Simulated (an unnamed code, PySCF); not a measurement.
Al2(mu-Br)2(H)4 (Al₂Br₂H₄), SMILES [AlH2][Br].[AlH2][Br] (of the two monomers; the molecule is their bridged dimer), neutral, multiplicity 1.

Geometry: B3LYP-D3(BJ)/def2-SVP. The isomer is the one that the SMILES or the coordinates give; other isomers of the formula were not compared.

Vertical ionisation energy (IE) and electron affinity (EA) in eV. Rows of orbital energies are one-electron estimates. Where ΔSCF, EOM or ADC give a negative EA the extra electron is unbound and the value depends on the basis.

| level | IE | EA |
|---|---|---|
| −ε(HOMO), −ε(LUMO), CAM-B3LYP/def2-TZVP (PySCF) | 9.62 | 0.10 |
| −ε(HOMO), −ε(LUMO), PBE/def2-TZVP (PySCF) | 7.01 | 1.82 |
| ΔSCF, PBE/def2-SVPD (unnamed code), final states of multiplicity 2 and 2 | 9.44 | 0.05 |

What vertical singlet–triplet gap does ΔSCF give with PBE/def2-SVPD (unnamed code)? (The exact figures need the calculation; the answer reports its results.)

4.98 eV (triplet above singlet where positive).
